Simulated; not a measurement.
Relaxed structures of CH$_{5}$BOSi, singlet (PBE0-D4/def2-TZVP; forces vanish, vibrations not checked; lower isomers may exist, and structures with a doubtful reference or unclear bonds are left out; Å). Program: an electronic-structure code. Basis: def2-TZVPP. Cores are frozen in the correlated methods.

Rank them by CCSD(T) energy, lowest first, and give each one's height above the lowest. Links in brackets join atoms within 1.22 times the sum of their covalent radii (1.1 for two metals). (An estimate is asked for; the value comes from the calculation.)
A.
CH₅BOSi ([BH][SiH][O][CH3])
```
9
angstrom
B -0.7146 1.5025 0.0780
Si 0.6411 0.4463 0.7256
C 0.0472 -1.7762 -0.6239
O 0.8027 -1.1482 0.3896
H -1.3599 2.2908 -0.5171
H 0.1943 -1.2858 -1.5930
H 1.4176 0.7887 1.9301
H -1.0211 -1.7648 -0.3795
H 0.3800 -2.8117 -0.7017
```
B.
CH₅BOSi ([BH2][SiH][CH][OH])
```
9
angstrom
B -0.3525 1.7297 -0.4594
Si 0.5273 0.5470 0.7748
C 0.0981 -1.1379 0.4963
O 0.5260 -2.2121 1.1684
H -1.0760 1.2141 -1.2617
H -0.2200 2.9159 -0.4684
H 1.4738 0.8107 1.8835
H 0.1362 -3.0161 0.8115
H -0.5992 -1.3355 -0.3199
```
C.
CH₅BOSi ([BH2][SiH]1[CH2][O]1)
```
9
angstrom
B -0.4253 1.7420 -0.1106
Si 0.4964 0.1016 0.4871
C 0.0054 -1.4658 -0.3351
O -0.4267 -1.2070 1.0097
H -1.6129 1.7363 -0.2322
H 0.1830 2.7187 -0.4325
H 1.8450 0.1506 1.1009
H -0.8019 -1.5082 -1.0633
H 0.7369 -2.2680 -0.4240
```

The calculation gives: C (0.000 eV), B (0.824 eV), A (0.952 eV). Heights count from the lowest.

T1 diagnostic: at most 0.019. The restricted Hartree–Fock reference is unstable towards an unrestricted one at one or more of these structures.

For scale, one of the runs: CCSD(T)/def2-TZVPP, 205 basis functions, launched by `dft run in.yaml --threads 2 --pin off --events-out ev --progress --plain --max-ram 4352MiB`. Hardware: 2 CPU threads of an Arm Neoverse V2, shared host. Wall time 74 s; peak host memory 2.6 GiB.
